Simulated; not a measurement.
Species: the vanadium ion V+. Configuration: [Ar] 3d4.

All-electron calculation, non-relativistic Kohn-Sham, r2SCAN, spin-unpolarised, spherical densities, point nucleus; meta-GGA in the generalised Kohn-Sham scheme. Program: a radial shooting solver on a logarithmic mesh with Libxc functionals.

Energy parts (eV):
part                      energy
total                 -25673.354
kinetic                25650.949
electron-nucleus      -60791.982
Hartree                10692.933
exchange-correlation   -1225.254

Orbitals (lengths in bohr, moments of r in powers of bohr; r(max) is where P^2 peaks):
orbital  occ.  eigenvalue (eV)      <r>       <r^4>   r(max)   <1/r>
1s          2        -5349.525  0.06706  0.00009336  0.04411   22.52
2s          2        -605.0499   0.3101     0.02269   0.2577   4.754
2p          6        -509.4419   0.2748     0.01774   0.2091   4.680
3s          2         -74.4064   0.9639       1.874   0.8280   1.454
3p          6         -48.2133    1.033       2.811   0.8526   1.325
3d          4          -8.7682    1.538       29.67   0.9205  0.9115

The highest occupied level is 3d at -8.768 eV. Virial ratio -V/T = 2.00087. For comparison, the ionisation energy in NIST's Atomic Spectra Database is 14.63 eV (measured). In exact Kohn-Sham theory the highest level is minus the ionisation energy, but local and semilocal functionals leave it too shallow, through self-interaction and a potential that decays too fast; potentials with the right tail come closer. Summed over all electrons, <r^2> = 23.36 bohr^2, which gives a Langevin (diamagnetic) susceptibility term of -18.5 x 10^-6 cm^3/mol.

Beside tabulated values, note that spin-unpolarised runs miss the spin-polarisation part of the exchange energy of open shells.

Cost: the run behind this took 0.07 s of wall time on one thread (processor not recorded).
